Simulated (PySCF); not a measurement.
Structure problem from calculated spectra and properties.

Elements present: C, H and O. Monoisotopic mass: 102.0681 u.

* Rotational structure: rotational constants A, B, C: 4.974, 1.535, 1.370 GHz [PBE0-D3(BJ)/def2-TZVP]
* NMR, other nuclei: isotropic shieldings of nuclei other than C and H, by class: -94 (1 O), 118 (1 O) ppm [GIAO PBE0/pcSseg-2]
* Dipole: 1.45 D [PBE0/pcSseg-2]
* 13C NMR: chemical shifts (computed TMS as zero) by class: 183.4 (1 C), 44.3 (1 C), 28.0 (1 C), 24.3 (2 C) ppm [GIAO PBE0/pcSseg-2]
* 1H NMR: chemical shifts (computed TMS as zero) by class: 5.97 (1 H), 2.21 (2 H), 2.21 (1 H), 0.93 (6 H) ppm [GIAO PBE0/pcSseg-2]

Electronic properties: PySCF, gas phase, density fitting. Levels stand in brackets. Isolated species at its PBE0-D3(BJ)/def2-TZVP geometry (one conformer only). NMR values are class means; diastereotopic atoms form classes of their own.

Question: Which formula fits the mass and the elements?

Answer: C5H10O2 (calculated 102.0681). No other formula that holds each of these elements comes within 0.0003 u with a fitting electron parity and a possible valence count.

Question: Propose a structure and show how it fits.

Answer: Numbering: `[CH3:1][CH:2]([CH3:3])[CH2:4][C:5](=[O:6])[OH:7]`. Its formula, C5H10O2, gives 1 degree of unsaturation: 0 rings and 1 π bond in the structure found. 5 carbons fall into 4 classes; from least to most shielded: carboxylic acid carbon [C5] (183.4 ppm), sp3 carbon next to a carbonyl [C4] (44.3 ppm), sp3 CH carbon [C2] (28.0 ppm), methyl carbon [C1/C3] (24.3 ppm, 2 C). Hydrogen classes from least to most shielded: 1 H on an acid hydroxyl oxygen, O7 (5.97 ppm), 2 H on an sp3 carbon next to a carbonyl, C4 (2.21 ppm), 1 H on an sp3 CH carbon, C2 (2.21 ppm), 6 H on 2 methyl carbons, C1/C3 (0.93 ppm, a mean of values up to 1.2 ppm apart in this geometry). The other shieldings belong to: -94 ppm, acid carbonyl oxygen [O6]; 118 ppm, acid hydroxyl oxygen [O7]. The optimised geometry has point group C1 and is an asymmetric top. Structure: 3-methylbutanoic acid (`CC(C)CC(=O)O`). Computed isomers that give other values at the same levels: `OC[C@@H]1CCCO1` (13C chemical shifts (computed TMS as zero) by class: 85.4 (1 C), 71.8 (1 C), 71.4 (1 C), 31.3 (1 C), 30.7 (1 C) ppm); `COC(=O)C(C)C` (smallest rotational constant: 1.534 GHz; this holds for the one conformer computed); `CCCOC(C)=O` (rotational constant A: 6.933 GHz; this holds for the one conformer computed). The assignments are read from this structure; whether some other isomer fits the data as well wasn't checked.

Shape of the structure used: `[CH3:1][CH:2]([CH3:3])[CH2:4][C:5](=[O:6])[OH:7]`: C1–C2–C4–C5 68°, C2–C4–C5–O6 18°, H–O7–C5–C4 -178°.

Wall time of the runs with 17 atoms in the input: PBE0/pcSseg-2 NMR shielding (2 runs), 48 to 80 s each; PBE0-D3(BJ)/def2-TZVP geometry optimisation (3 runs), 1.8 to 10 min each. They ran on 2 threads of various AMD EPYC and Intel Xeon processors. The times give a sense of scale, and aren't a controlled comparison. The hosts were shared with other jobs.
